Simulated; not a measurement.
The numbers below are computed, except where a source is named.
Q: The mean radii <r> (bohr) of the occupied orbitals of an atom or ion are listed with their occupations. Level of theory: scalar-relativistic Kohn-Sham, r2SCAN, spin-polarised, spherical densities, finite nucleus; meta-GGA in the generalised Kohn-Sham scheme; Fermi nuclear charge, rms radius of each element as measured or else 0.836 A^(1/3) + 0.57 fm (a radial shooting solver on a logarithmic mesh with Libxc functionals).

| orbital | occ. | <r> |
|---|---|---|
| 1s down | 1 | 0.01344 |
| 1s up | 1 | 0.01344 |
| 2s up | 1 | 0.05639 |
| 2s down | 1 | 0.05639 |
| 2p up | 3 | 0.05269 |
| 2p down | 3 | 0.05269 |
| 3s up | 1 | 0.1454 |
| 3s down | 1 | 0.1454 |
| 3p up | 3 | 0.1499 |
| 3p down | 3 | 0.1499 |
| 3d up | 5 | 0.1365 |
| 3d down | 5 | 0.1365 |
| 4s up | 1 | 0.3146 |
| 4s down | 1 | 0.3146 |
| 4p up | 3 | 0.3390 |
| 4p down | 3 | 0.3390 |
| 4d up | 5 | 0.3518 |
| 4d down | 5 | 0.3518 |
| 4f up | 7 | 0.3475 |
| 4f down | 7 | 0.3474 |
| 5s up | 1 | 0.6557 |
| 5s down | 1 | 0.6540 |
| 5p up | 3 | 0.7374 |
| 5p down | 3 | 0.7351 |
| 5d up | 5 | 0.8633 |
| 5d down | 5 | 0.8605 |
| 6s up | 1 | 1.440 |
| 6s down | 1 | 1.453 |
| 6p up | 3 | 1.775 |
| 6p down | 3 | 1.795 |
| 5f up | 4 | 1.393 |
| 7s up | 1 | 3.925 |
| 7s down | 1 | 4.264 |
| 6d up | 1 | 3.106 |

Name the element and its charge. Open shells, if any, are filled with parallel spins first.

A: Z = 93, neptunium, charge 0: Np in [Rn] 5f4 6d1 7s2. The 1s radius gives Z: for a bare nucleus <r> = (2 gamma + 1)/(2Z) with gamma = sqrt(1 - (Z/c)^2), 0.01327 bohr for Z = 93, and screening makes it slightly larger (0.01344 here). The occupations add up to 93, and the charge is Z minus that.

Timing: the run behind this needed 5.5 s of wall time on one thread (processor not recorded).
